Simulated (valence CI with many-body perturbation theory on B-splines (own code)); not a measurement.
# Forbidden lines of Es XLIX

Computed by configuration interaction combined with many-body perturbation theory (CI+MBPT): five valence electrons over a frozen Dirac-Fock core [Kr] 4d10, radial functions for each j: 7 s, 7 p, 7 d, 7 f, 4 g, 2 h, with the one-electron correlation potential Σ1, the two-electron term Σ2, the three-electron term Σ3, Breit, model QED; selected CI, second order for the rest, scaled by the run's own slope (own B-spline code, finite nucleus).

The last digits are not significant, and no measured levels were compared; by estimate large intervals hold to a few tenths of a per cent, small ones and those within an open d or f shell to about a per cent. Among the levels kept, up to 920 cm⁻¹ of a level comes from second order outside the variational space, and about a tenth of that is noise between levels of different J, which matters for small intervals. Only levels of the ground parity were solved; by the run's estimate the other parity begins above the list, which can be wrong where configurations are misplaced.

Lines 51 to 100 of 120 in falling wavelength, among levels below 121.18 eV, chosen from the decays that carry over 1 % of a level's rate. Wavelengths and rates use the calculated energies. Electric multipoles are in the length gauge, E1 and E2 with the static RPA response of the core. S is in atomic units (e²a₀⁴ for E2 and M2, e²a₀⁶ for E3), for M1 in squared Bohr magnetons. Weak lines are less certain than strong ones. Lines between different terms over intervals too small for the method are left out, as are lines whose strength nearly cancels. Where a level lies close to another of its J and parity, the split of strength between their lines is uncertain.

Levels are named by their leading jj configuration (3d3/2^4 stands for four electrons in 3d with j = 3/2), which in mixed levels can hold well under half, so a name can repeat and another be missing. Letters in brackets count levels of one name in rising energy.

```
λ vac (Å)                         Upper                       Lower  Type   A (s⁻¹)  S (a.u.)
    791.1     (4f5/2^4 4f7/2) J=3/2 [b]   (4f5/2^4 4f7/2) J=5/2 [a]    M1  4.73e+02  3.48e-02
    785.0  (4f5/2^3 4f7/2^2) J=11/2 [a]  (4f5/2^4 4f7/2) J=11/2 [a]    M1  3.60e+04  7.75e+00
    780.3  (4f5/2^3 4f7/2^2) J=13/2 [a]      (4f5/2^4 4f7/2) J=13/2    M1  5.16e+04  1.27e+01
    747.8  (4f5/2^3 4f7/2^2) J=13/2 [a]  (4f5/2^4 4f7/2) J=11/2 [a]    M1  2.90e+04  6.28e+00
    730.6     (4f5/2^4 4f7/2) J=7/2 [a]             (4f5/2^5) J=5/2    M1  1.03e+05  1.19e+01
    728.4   (4f5/2^3 4f7/2^2) J=7/2 [b]   (4f5/2^4 4f7/2) J=7/2 [b]    M1  5.42e+03  6.21e-01
    726.6  (4f5/2^3 4f7/2^2) J=11/2 [b]   (4f5/2^4 4f7/2) J=9/2 [b]    M1  6.96e+03  1.19e+00
    713.1   (4f5/2^3 4f7/2^2) J=5/2 [b]   (4f5/2^4 4f7/2) J=7/2 [b]    M1  1.90e+04  1.53e+00
    711.5  (4f5/2^3 4f7/2^2) J=11/2 [a]   (4f5/2^4 4f7/2) J=9/2 [a]    M1  6.25e+04  1.00e+01
    708.6  (4f5/2^3 4f7/2^2) J=15/2 [a]      (4f5/2^4 4f7/2) J=15/2    M1  8.10e+04  1.71e+01
    690.3     (4f5/2^4 4f7/2) J=7/2 [c]   (4f5/2^4 4f7/2) J=7/2 [b]    M1  8.45e+03  8.24e-01
    689.2   (4f5/2^3 4f7/2^2) J=9/2 [b]   (4f5/2^4 4f7/2) J=7/2 [b]    M1  2.69e+04  3.27e+00
    670.6     (4f5/2^4 4f7/2) J=5/2 [a]             (4f5/2^5) J=5/2    M1  8.93e+04  5.99e+00
    655.6  (4f5/2^3 4f7/2^2) J=11/2 [c]   (4f5/2^4 4f7/2) J=9/2 [b]    M1  1.86e+04  2.33e+00
    653.8   (4f5/2^3 4f7/2^2) J=3/2 [a]       (4f5/2^4 4f7/2) J=1/2    M1  8.36e+04  3.46e+00
    652.0   (4f5/2^3 4f7/2^2) J=9/2 [c]   (4f5/2^4 4f7/2) J=7/2 [b]    M1  3.25e+04  3.34e+00
    639.2     (4f5/2^4 4f7/2) J=3/2 [a]             (4f5/2^5) J=5/2    M1  5.41e+04  2.10e+00
    636.0   (4f5/2^3 4f7/2^2) J=5/2 [a]   (4f5/2^4 4f7/2) J=3/2 [a]    M1  5.73e+04  3.28e+00
    633.4  (4f5/2^3 4f7/2^2) J=17/2 [a]      (4f5/2^4 4f7/2) J=15/2    M1  6.97e+04  1.18e+01
    629.7   (4f5/2^3 4f7/2^2) J=1/2 [a]       (4f5/2^4 4f7/2) J=1/2    M1  2.29e+04  4.24e-01
    622.3   (4f5/2^3 4f7/2^2) J=9/2 [b]  (4f5/2^4 4f7/2) J=11/2 [a]    M1  1.01e+03  9.01e-02
    621.8  (4f5/2^3 4f7/2^2) J=15/2 [b]      (4f5/2^4 4f7/2) J=13/2    M1  4.58e+04  6.53e+00
    607.7   (4f5/2^3 4f7/2^2) J=5/2 [a]   (4f5/2^4 4f7/2) J=5/2 [a]    M1  9.72e+04  4.86e+00
    602.3   (4f5/2^3 4f7/2^2) J=7/2 [b]   (4f5/2^4 4f7/2) J=9/2 [a]    M1  5.14e+04  3.33e+00
    594.1   (4f5/2^3 4f7/2^2) J=3/2 [a]   (4f5/2^4 4f7/2) J=3/2 [a]    M1  4.95e+04  1.54e+00
    591.8   (4f5/2^3 4f7/2^2) J=9/2 [c]  (4f5/2^4 4f7/2) J=11/2 [a]    M1  1.14e+04  8.74e-01
    587.1   (4f5/2^3 4f7/2^2) J=9/2 [a]   (4f5/2^4 4f7/2) J=7/2 [a]    M1  1.82e+05  1.36e+01
    587.1  (4f5/2^3 4f7/2^2) J=11/2 [b]      (4f5/2^4 4f7/2) J=13/2    M1  4.82e+03  4.34e-01
    582.1         (4f5/2^4 4f7/2) J=1/2             (4f5/2^5) J=5/2    E2  7.87e+00  9.40e-04
    580.3  (4f5/2^3 4f7/2^2) J=13/2 [b]      (4f5/2^4 4f7/2) J=13/2    M1  7.71e+03  7.82e-01
    575.9     (4f5/2^4 4f7/2) J=7/2 [c]   (4f5/2^4 4f7/2) J=9/2 [a]    M1  1.03e+04  5.83e-01
    575.2   (4f5/2^3 4f7/2^2) J=9/2 [b]   (4f5/2^4 4f7/2) J=9/2 [a]    M1  1.67e+04  1.18e+00
    574.2   (4f5/2^3 4f7/2^2) J=1/2 [a]   (4f5/2^4 4f7/2) J=3/2 [a]    M1  1.27e+05  1.78e+00
    569.9   (4f5/2^3 4f7/2^2) J=9/2 [d]   (4f5/2^4 4f7/2) J=7/2 [b]    M1  5.57e+03  3.82e-01
    569.3   (4f5/2^3 4f7/2^2) J=3/2 [a]   (4f5/2^4 4f7/2) J=5/2 [a]    M1  1.16e+04  3.18e-01
    568.4  (4f5/2^3 4f7/2^2) J=11/2 [b]  (4f5/2^4 4f7/2) J=11/2 [a]    M1  1.66e+04  1.36e+00
    566.9  (4f5/2^3 4f7/2^2) J=13/2 [c]      (4f5/2^4 4f7/2) J=13/2    M1  3.18e+03  3.00e-01
    566.3   (4f5/2^3 4f7/2^2) J=5/2 [c]   (4f5/2^4 4f7/2) J=7/2 [b]    M1  1.32e+04  5.33e-01
    565.7   (4f5/2^3 4f7/2^2) J=5/2 [a]   (4f5/2^4 4f7/2) J=7/2 [a]    M1  7.16e+04  2.88e+00
    562.1  (4f5/2^3 4f7/2^2) J=13/2 [b]  (4f5/2^4 4f7/2) J=11/2 [a]    M1  8.62e+03  7.95e-01
    553.1   (4f5/2^3 4f7/2^2) J=7/2 [a]   (4f5/2^4 4f7/2) J=5/2 [a]    M1  1.06e+05  5.32e+00
    549.5  (4f5/2^3 4f7/2^2) J=13/2 [c]  (4f5/2^4 4f7/2) J=11/2 [a]    M1  2.21e+04  1.90e+00
    549.0   (4f5/2^3 4f7/2^2) J=9/2 [c]   (4f5/2^4 4f7/2) J=9/2 [a]    M1  5.09e+03  3.12e-01
    528.9  (4f5/2^3 4f7/2^2) J=11/2 [b]   (4f5/2^4 4f7/2) J=9/2 [a]    M1  4.80e+03  3.16e-01
    524.0  (4f5/2^3 4f7/2^2) J=11/2 [c]  (4f5/2^4 4f7/2) J=11/2 [a]    M1  8.74e+03  5.60e-01
    523.4   (4f5/2^3 4f7/2^2) J=9/2 [d]  (4f5/2^4 4f7/2) J=11/2 [a]    M1  4.13e+04  2.19e+00
    518.0   (4f5/2^3 4f7/2^2) J=7/2 [a]   (4f5/2^4 4f7/2) J=7/2 [a]    M1  3.44e+04  1.42e+00
    517.1  (4f5/2^3 4f7/2^2) J=17/2 [b]      (4f5/2^4 4f7/2) J=15/2    M1  5.50e+01  5.07e-03
    513.1  (4f5/2^3 4f7/2^2) J=13/2 [b]      (4f5/2^4 4f7/2) J=15/2    M1  3.08e+04  2.16e+00
    506.7   (4f5/2^3 4f7/2^2) J=5/2 [b]   (4f5/2^4 4f7/2) J=3/2 [a]    M1  3.27e+04  9.47e-01
```

Run time: the run behind this took 5.1 min of wall time on one thread of Intel Xeon at 2.3 GHz. The host was shared with other jobs, which can slow a run.
